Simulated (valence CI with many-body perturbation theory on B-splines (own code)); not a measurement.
**Og14+: E2, M1 decay**

Computed by configuration interaction combined with many-body perturbation theory (CI+MBPT): four valence electrons over a frozen Dirac-Fock core [Rn] 5f14, a basis of 7 s, 7 p, 8 d, 6 f, 4 g, 1 h functions for each j, with the one-electron correlation potential Σ1, the two-electron term Σ2, the three-electron term Σ3, Breit, model QED; selected CI, second order for the rest, scaled by the run's own slope (own B-spline code, finite nucleus).

No measured levels were compared; by estimate terms of the open shell hold to 2 to 4 % of their energy, and close levels can change places. Excitations out of the core, of the other parity, are not computed and may begin above about 50.9 eV (a cautious bound); beyond it only levels of the ground parity were kept, without lifetimes. The start configuration was taken from a lighter ion of the sequence.

Lines 51 to 100 of 120 in falling wavelength, among levels below 410580 cm⁻¹, chosen from the decays that carry over 1 % of a level's rate. Wavelengths and rates use the calculated energies, so an error of 3000 cm⁻¹ moves a line at 135.3 nm by 4.1 % and its rate by three times that or more. Electric multipoles are in the length gauge, E1 and E2 with the static RPA response of the core. S is in atomic units (e²a₀⁴ for E2 and M2, e²a₀⁶ for E3), for M1 in squared Bohr magnetons. Weak lines are less certain than strong ones. Lines between different terms over intervals too small for the method are left out, as are lines whose strength nearly cancels.

Levels are named by their leading jj configuration (3d3/2^4 stands for four electrons in 3d with j = 3/2), which in mixed levels can hold well under half, so a name can repeat and another be missing. Letters in brackets count levels of one name in rising energy.

| λ vac (nm) | Upper | Lower | Type | A (s⁻¹) | S (a.u.) |
| --- | --- | --- | --- | --- | --- |
| 135.3 | (6d3/2^2 6d5/2^2) J=6 | (6d3/2^3 6d5/2) J=4 | E2 | 6.38e+00 | 3.36e-01 |
| 135.0 | (6d3/2 6d5/2^3) J=4 [b] | (6d3/2^2 6d5/2^2) J=4 [c] | M1 | 2.41e+03 | 1.98e+00 |
| 134.6 | (6d3/2 6d5/2^3) J=4 [a] | (6d3/2^2 6d5/2^2) J=4 [a] | M1 | 9.91e+03 | 8.07e+00 |
| 133.8 | (6d3/2 6d5/2^3) J=2 [a] | (6d3/2^2 6d5/2^2) J=3 [b] | M1 | 3.68e+03 | 1.63e+00 |
| 131.9 | (6d3/2 6d5/2^3) J=5 | (6d3/2^2 6d5/2^2) J=5 | M1 | 2.15e+03 | 2.01e+00 |
| 131.1 | (6d3/2^2 6d5/2^2) J=3 [b] | (6d3/2^3 6d5/2) J=2 | M1 | 1.34e+02 | 7.86e-02 |
| 131.0 | (6d3/2 6d5/2^3) J=3 [b] | (6d3/2^2 6d5/2^2) J=4 [b] | M1 | 1.24e+03 | 7.22e-01 |
| 130.9 | (6d3/2 6d5/2^3) J=1 [b] | (6d3/2^2 6d5/2^2) J=2 [c] | M1 | 3.27e+03 | 8.15e-01 |
| 130.4 | (6d3/2 6d5/2^3) J=3 [b] | (6d3/2^2 6d5/2^2) J=2 [b] | M1 | 1.68e+03 | 9.65e-01 |
| 129.4 | (6d3/2^2 6d5/2^2) J=3 [b] | (6d3/2^3 6d5/2) J=4 | M1 | 3.29e+03 | 1.85e+00 |
| 129.0 | (6d3/2 6d5/2^3) J=3 [c] | (6d3/2^2 6d5/2^2) J=2 [c] | M1 | 2.49e+03 | 1.39e+00 |
| 128.6 | (6d3/2 6d5/2^3) J=6 | (6d3/2^2 6d5/2^2) J=5 | M1 | 3.72e+03 | 3.81e+00 |
| 128.5 | (6d3/2^2 6d5/2^2) J=2 [b] | (6d3/2^3 6d5/2) J=2 | M1 | 1.48e+03 | 5.83e-01 |
| 128.5 | (6d3/2^2 6d5/2^2) J=2 [b] | (6d3/2^3 6d5/2) J=2 | E2 | 2.47e+01 | 3.86e-01 |
| 127.9 | (6d3/2^2 6d5/2^2) J=4 [b] | (6d3/2^3 6d5/2) J=2 | E2 | 1.73e+01 | 4.74e-01 |
| 127.8 | (6d3/2 6d5/2^3) J=3 [b] | (6d3/2^2 6d5/2^2) J=3 [b] | M1 | 3.62e+03 | 1.96e+00 |
| 126.8 | (6d3/2 6d5/2^3) J=3 [a] | (6d3/2^2 6d5/2^2) J=2 [a] | M1 | 9.15e+03 | 4.84e+00 |
| 126.3 | (6d3/2^2 6d5/2^2) J=4 [b] | (6d3/2^3 6d5/2) J=4 | M1 | 4.39e+01 | 2.95e-02 |
| 126.3 | (6d3/2^3 6d5/2) J=2 | (6d3/2^4) J=0 | E2 | 3.66e+01 | 5.26e-01 |
| 124.9 | (6d3/2 6d5/2^3) J=2 [a] | (6d3/2^2 6d5/2^2) J=1 | M1 | 1.56e+03 | 5.63e-01 |
| 120.9 | (6d3/2 6d5/2^3) J=2 [b] | (6d3/2^2 6d5/2^2) J=2 [c] | M1 | 3.77e+03 | 1.23e+00 |
| 120.2 | (6d3/2 6d5/2^3) J=5 | (6d3/2^2 6d5/2^2) J=4 [a] | M1 | 1.28e+03 | 9.07e-01 |
| 118.3 | (6d3/2 6d5/2^3) J=1 [a] | (6d3/2^2 6d5/2^2) J=2 [a] | M1 | 7.86e+03 | 1.45e+00 |
| 118.1 | (6d3/2 6d5/2^3) J=1 [a] | (6d3/2^2 6d5/2^2) J=0 [a] | M1 | 7.21e+03 | 1.32e+00 |
| 112.8 | (6d3/2^2 6d5/2^2) J=2 [c] | (6d3/2^3 6d5/2) J=3 | M1 | 6.28e+03 | 1.67e+00 |
| 111.9 | (6d3/2 6d5/2^3) J=2 [a] | (6d3/2^2 6d5/2^2) J=3 [a] | M1 | 3.39e+03 | 8.82e-01 |
| 109.0 | (6d3/2 6d5/2^3) J=1 [b] | (6d3/2^2 6d5/2^2) J=2 [b] | M1 | 2.81e+02 | 4.05e-02 |
| 108.1 | (6d3/2 6d5/2^3) J=3 [c] | (6d3/2^2 6d5/2^2) J=4 [b] | M1 | 3.16e+02 | 1.04e-01 |
| 107.7 | (6d3/2 6d5/2^3) J=3 [b] | (6d3/2^2 6d5/2^2) J=3 [a] | M1 | 9.50e+02 | 3.08e-01 |
| 107.3 | (6d3/2^2 6d5/2^2) J=2 [c] | (6d3/2^3 6d5/2) J=2 | M1 | 2.26e+03 | 5.17e-01 |
| 106.6 | (6d3/2 6d5/2^3) J=0 | (6d3/2^2 6d5/2^2) J=1 | M1 | 7.04e+03 | 3.16e-01 |
| 106.5 | (6d3/2 6d5/2^3) J=3 [b] | (6d3/2^2 6d5/2^2) J=4 [a] | M1 | 1.21e+03 | 3.81e-01 |
| 106.1 | (6d3/2^2 6d5/2^2) J=4 [c] | (6d3/2^3 6d5/2) J=3 | M1 | 2.27e+03 | 9.05e-01 |
| 105.1 | (6d3/2^2 6d5/2^2) J=2 [b] | (6d3/2^3 6d5/2) J=1 | M1 | 3.50e+02 | 7.54e-02 |
| 103.6 | (6d3/2 6d5/2^3) J=4 [b] | (6d3/2^2 6d5/2^2) J=3 [b] | M1 | 2.63e+03 | 9.75e-01 |
| 102.3 | (6d3/2 6d5/2^3) J=2 [b] | (6d3/2^2 6d5/2^2) J=4 [b] | E2 | 1.51e+02 | 7.58e-01 |
| 102.1 | (6d3/2 6d5/2^3) J=3 [b] | (6d3/2^2 6d5/2^2) J=2 [a] | M1 | 2.43e+02 | 6.72e-02 |
| 102.0 | (6d3/2 6d5/2^3) J=2 [b] | (6d3/2^2 6d5/2^2) J=2 [b] | M1 | 2.03e+02 | 3.99e-02 |
| 101.5 | (6d3/2 6d5/2^3) J=1 [b] | (6d3/2^2 6d5/2^2) J=1 | M1 | 1.64e+03 | 1.90e-01 |
| 100.4 | (6d3/2 6d5/2^3) J=2 [b] | (6d3/2^2 6d5/2^2) J=3 [b] | M1 | 7.55e+02 | 1.42e-01 |
| 100.2 | (6d3/2^2 6d5/2^2) J=4 [c] | (6d3/2^3 6d5/2) J=4 | E2 | 4.86e+01 | 3.95e-01 |
| 95.44 | (6d3/2 6d5/2^3) J=4 [b] | (6d3/2^2 6d5/2^2) J=5 | M1 | 3.32e+03 | 9.62e-01 |
| 95.33 | (6d3/2 6d5/2^3) J=2 [b] | (6d3/2^2 6d5/2^2) J=1 | M1 | 1.79e+03 | 2.87e-01 |
| 92.95 | (6d3/2^2 6d5/2^2) J=2 [d] | (6d3/2^3 6d5/2) J=3 | E2 | 1.11e+02 | 3.43e-01 |
| 92.95 | (6d3/2^2 6d5/2^2) J=2 [d] | (6d3/2^3 6d5/2) J=3 | M1 | 1.02e+02 | 1.52e-02 |
| 91.78 | (6d3/2 6d5/2^3) J=3 [c] | (6d3/2^2 6d5/2^2) J=3 [a] | M1 | 7.33e+02 | 1.47e-01 |
| 89.99 | (6d3/2 6d5/2^3) J=4 [b] | (6d3/2^2 6d5/2^2) J=3 [a] | M1 | 1.98e+02 | 4.82e-02 |
| 89.22 | (6d3/2^2 6d5/2^2) J=2 [d] | (6d3/2^3 6d5/2) J=2 | M1 | 2.69e+02 | 3.54e-02 |
| 89.22 | (6d3/2^2 6d5/2^2) J=2 [d] | (6d3/2^3 6d5/2) J=2 | E2 | 1.73e+01 | 4.37e-02 |
| 89.12 | (6d3/2 6d5/2^3) J=4 [b] | (6d3/2^2 6d5/2^2) J=4 [a] | M1 | 9.46e+02 | 2.24e-01 |

The calculation behind this needed 6.5 min of wall time on one thread of Intel Xeon at 2.3 GHz. The host was shared with other jobs.
